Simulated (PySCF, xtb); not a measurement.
Al(All)(Me)(OH) (C4H9AlO), SMILES C=C[CH2][Al]([CH3])[OH].

GFN2-xTB (xtb) at its own geometry gives an orbital gap of 3.58 eV and a dipole moment of 1.50 D.

Geometry: PBE0-D3(BJ)/def2-SVP. One conformer was computed; it need not be the lowest.

What does PBE/def2-TZVP in PySCF give? (An estimate is asked for; the answer gives what the named calculation found.)

gap 4.32 eV (levels -5.57 and -1.25 eV), dipole 0.90 D.
